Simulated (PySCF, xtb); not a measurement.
C₅H₆O₂, SMILES C#CCC1OCO1.

GFN2-xTB (xtb) at its own geometry gives an orbital gap of 6.56 eV and a dipole moment of 0.54 D.

The structure is a stationary point at PBE0-D3(BJ)/def2-SVP. This is a generated structure with no PubChem entry under its InChIKey; it may be hypothetical. Other conformers were not sampled.

**Question.** What does PySCF with r2SCAN/def2-TZVP give? (The exact figures need the calculation; the answer reports its results.)

**Answer.** gap 6.16 eV (levels -6.06 and 0.10 eV), dipole 0.45 D.
